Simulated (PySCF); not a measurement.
C2H5FSi2, SMILES F[Si@@H]([SiH3])C#C. Heavy atoms are numbered as in [CH:1]#[C:2][Si@@H:3]([F:4])[SiH3:5]. Hydrogens are named by the atom that carries them.

Geometry: B3LYP-D3(BJ)/def2-SVP. The structure was generated by enumeration; whether it is a known compound was not checked.

These are PySCF with ωB97X/def2-TZVP values and carry that method's errors.

ESP charges are fitted to the potential on shells at 1.4 to 2.0 van der Waals radii. Atomic charges (e), one atom of each kind:

| atom | meta-Löwdin | Mulliken | IAO | ESP fit |
|---|---|---|---|---|
| C1 (CH) | -0.13 | -0.14 | -0.16 | -0.33 |
| C2 | -0.32 | -0.28 | -0.37 | -0.13 |
| Si3 (SiH) | 0.88 | 0.57 | 1.01 | 0.51 |
| F4 | -0.51 | -0.33 | -0.54 | -0.26 |
| Si5 (SiH3) | 0.23 | 0.05 | 0.32 | 0.02 |
| H on C1 | 0.18 | 0.22 | 0.21 | 0.31 |
| H on Si3 | -0.10 | -0.04 | -0.14 | -0.07 |
| H on Si5 | -0.08 | -0.02 | -0.11 | -0.01 |

**Question.** Give the Mayer and Wiberg (Löwdin basis) orders of the bonds. (The exact figures need the calculation; the answer reports its results.)

**Answer.** 
```json
[
 {"bond": "C1–C2", "Mayer": "2.79", "Wiberg": "3.00"},
 {"bond": "C2–Si3", "Mayer": "0.92", "Wiberg": "1.16"},
 {"bond": "Si3–F4", "Mayer": "1.08", "Wiberg": "1.66"},
 {"bond": "Si3–Si5", "Mayer": "0.93", "Wiberg": "1.08"}
]
```
